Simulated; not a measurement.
Compare A (`[CH3][AlH][CH2]S`) with its isomer B (`C[CH2][AlH][SH]`).

Computed with an electronic-structure code on PBE0-D4/def2-TZVP structures; ΔE is electronic, products minus reactants. CBS: MP2 limit from def2 TZ/QZ plus the TZ coupled-cluster correction, frozen cores. DFT in def2-TZVPP. B3LYP here is the variant with VWN-RPA as its local correlation; programs differ in this. One conformer a species, not always the lowest. Close contacts that the SMILES don't draw, and that count in the energies: S···Al 2.50 Å in `[CH3][AlH][CH2]S`.

(1) Which is lower in electronic energy at CCSD(T)/CBS, and by how much? (An estimate is asked.)

(2) Give E(B) − E(A) in kJ/mol with ωB97M-V, CCSD/def2-TZVPP, CCSD(T)/def2-SVP, B3LYP-D4, BLYP-D4, LDA (SPW92), r2SCAN-D4. (Best estimate.)

(3) Does the order hold for the free energy at 298.15 K (harmonic terms from PBE0-D4)? (Best estimate.)

Largest T1 diagnostic: 0.011.

Results:

(1) The calculation gave: B, by 102.5 kJ/mol.

(2) The calculation gave: ωB97M-V -98.4, CCSD/def2-TZVPP -105.9, CCSD(T)/def2-SVP -115.5, B3LYP-D4 -102.0, BLYP-D4 -98.1, LDA (SPW92) -92.2, r2SCAN-D4 -95.7. None reverses the order clearly.

(3) The calculation gave: Yes: G(B) − G(A) = -96.6 kJ/mol, for one conformer each.

In def2-TZVPP, CCSD(T) changes the Hartree–Fock value by +17.2 kJ/mol (the triples alone add +3.5 kJ/mol) and MP2 changes it by +17.2 kJ/mol. At CCSD(T), def2-SVP lies −13.0 kJ/mol from the extrapolated value and def2-TZVPP +0.0 kJ/mol.

Wall-clock times of runs on species here (11 atoms): BLYP-D4/def2-TZVPP single point (2 runs), 3.5 to 6 s each; B3LYP-D4/def2-TZVPP single point (2 runs), 8 to 13 s each; wB97M-V/def2-TZVPP single point (2 runs), 18 to 32 s each; CCSD(T)/def2-TZVPP single point (2 runs), 3.9 to 8 min each. They ran on 2 threads of Arm Neoverse V1 (where recorded). Some hosts were shared with other jobs. The program was a development build.
